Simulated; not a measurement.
Which isomer of C2HFInO gives these data?

These gas-phase data were calculated for one isomer of C2HFInO at B3LYP-D3(BJ)/def2-SVP (harmonic, unscaled wavenumbers; equilibrium rotational constants with average atomic masses):

| Property | Result |
| --- | --- |
| rotational constants | 11.87, 1.202, 1.093 GHz |
| all wavenumbers above 1500 cm⁻¹ | 3148, 1648 |

Candidates:

(1) `O=C(F)[CH][In]`, a doublet
(2) `O=C=[CH][In][F]`, a doublet

Question: Which candidate do the data belong to?

Answer: Candidate (1). No mode falls between 1950 and 2350 cm⁻¹, where the C=C=X stretch of (2) would stand.

The same quantities for all candidates:

```tsv
	rotational constants (GHz)	wavenumbers above 1500 cm⁻¹	E above the lowest, B3LYP-D3(BJ)/def2-SVP (kcal/mol)
(1)	11.87, 1.202, 1.093	3148, 1648	7.5
(2)	12.76, 1.233, 1.125	3242, 2216	0.0
```

Each candidate is one conformer. Open shells are spin-unrestricted. Atoms past krypton carry core potentials. Programs: an electronic-structure code.

Cost: 4 timed runs behind this (inputs of 6 atoms) took 88 s to 2.3 min of wall time each, on 2 threads of Arm Neoverse N1. The hosts were shared, so the times are rough. The program was a development build.
